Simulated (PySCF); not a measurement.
C4H9LiO, charge -1, doublet, geometry from GFN2-xTB of the parent state (such geometries of metal compounds can be far from the true shape) (a state made from the parent by changing its charge; the spin is typed, not shown lowest) (a gas-phase anion, which may not be bound at this level).

PySCF was given this input:
```python
from pyscf import gto, scf, dft

mol = gto.M(
    atom='''
Li    0.952825    1.839100    1.901016
O     0.432552    0.834893    0.863001
C    -0.035026   -0.067605   -0.069881
C     1.009963   -1.173501   -0.300873
C    -1.341387   -0.709986    0.429250
C    -0.307909    0.649476   -1.403933
H     0.658894   -1.895049   -1.033882
H     1.208243   -1.683966    0.639096
H     1.936718   -0.725713   -0.653071
H    -1.155500   -1.218008    1.373067
H    -1.725533   -1.425014   -0.293488
H    -2.084437    0.066966    0.595546
H     0.611900    1.106872   -1.761945
H    -1.045512    1.433593   -1.247299
H    -0.677517   -0.046428   -2.152459
''',
    basis='3-21g',
    charge=-1,
    spin=1,
    verbose=5,
)

mf = dft.ROKS(mol)
mf.xc = 'b3lyp'
mf.kernel()
```

Task: What is the computed Mulliken (on the basis functions themselves) charges in atom order (B3LYP/3-21G run with PySCF)?

Result: Li1 -0.53, O2 -0.60, C3 0.24, C4 -0.53, C5 -0.53, C6 -0.53, H7 0.13, H8 0.18, H9 0.18, H10 0.18, H11 0.13, H12 0.18, H13 0.18, H14 0.18, H15 0.13

A gas-phase anion may not be bound at this level; its values then depend on the basis.

These values belong to the state on which the SCF converged, which isn't shown to be the lowest.
